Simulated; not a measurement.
Several settings on one geometry of CH30Si21, an alloyed nanocrystal cut from the lattice of silicon (1 C, side) (that of the charge 0 singlet, PBE-D4/def2-SVP). The program on 2 threads of AMD EPYC 7R13 on a shared host and a share (18 GiB) of an NVIDIA H100 80GB HBM3; times are rough.

```xyz
52

C    -2.719   -0.266   -2.479
Si   -3.081   -0.362    2.692
Si   -0.442   -0.355   -5.208
Si   -0.411   -2.996   -2.524
Si   -0.297   -0.344    0.051
Si    2.428   -0.363   -2.617
Si   -0.350   -3.092    2.704
Si   -0.373   -0.365    5.419
Si    2.358   -0.347    2.745
Si   -0.318    2.344   -2.666
Si    2.370    2.399    0.060
Si   -0.404    2.382    2.733
Si   -1.819   -1.474   -3.651
Si   -1.694   -1.713    1.356
Si   -1.674    0.902   -1.391
Si   -1.750    0.998    4.079
Si    1.066    0.979   -3.992
Si    1.092   -1.725   -1.241
Si    1.009    1.044    1.416
Si    3.759    1.036   -1.269
Si    0.998   -1.732    4.076
Si    0.975    3.738   -1.280
H    -3.401    0.360   -3.096
H    -3.366   -0.868   -1.801
H    -3.949    0.501    1.808
H    -3.985   -1.223    3.539
H    -1.265    0.525   -6.118
H     0.272   -1.378   -6.057
H    -1.197   -3.919   -1.624
H     0.306   -3.837   -3.551
H     3.305   -1.226   -3.494
H    -1.206   -3.990    3.563
H     0.518   -3.962    1.829
H    -1.234   -1.226    6.311
H     0.493    0.502    6.299
H     3.235   -1.179    1.842
H     3.252    0.494    3.624
H    -1.181    3.182   -3.585
H     3.216    3.274    0.958
H    -1.268    3.221    1.825
H     0.419    3.310    3.592
H    -2.856   -2.262   -4.418
H    -2.547   -2.556    0.434
H    -2.599    1.732   -0.531
H    -2.639    1.838    4.967
H     1.946    1.817   -4.891
H     1.966   -2.577   -0.351
H     4.651    0.210   -0.375
H     4.638    1.901   -2.140
H     1.857   -2.601    4.966
H     0.091    4.585   -0.399
H     1.803    4.662   -2.141
```

Totals from different functionals, basis sets or treatments of relativity can't be compared as stabilities.

The 6-31G sets use Cartesian d functions.

The spins typed aren't always the lowest for that charge.

Give the basis size and estimate the energy, ⟨S²⟩ and time of these runs.

```
run                       method  charge    state                                                                                                further keys
  1           RKS BLYP-D4/STO-3G       0  singlet                                                                                                           –
  2         RKS PBE0-D4/def2-SVP       0  singlet                   fitting: {mean_field: def2-universal-jkfit}; scf: {lower_state_search: off}; forces asked
  3  ROKS RPBE-D3(BJ)/def2-mTZVP       0  triplet  fitting: {mean_field: def2-universal-jkfit}; final_grid: {core_spheres: 8, valence_spheres: 7, degree: 23}
  4             UKS BHLYP/6-31G*       0  singlet                    fitting: {mean_field: def2-universal-jkfit}; scf: {omitted_lower_state_checks: [starts]}
```


```
run  functions  energy (Eh)  ⟨S²⟩  wall time
  1        224   -6064.4926     –        6 s
  2        542   -6131.3775     –      8.5 s
  3        571   -6135.7030     –       60 s
  4        474   -6135.3119  0.00       10 s
```
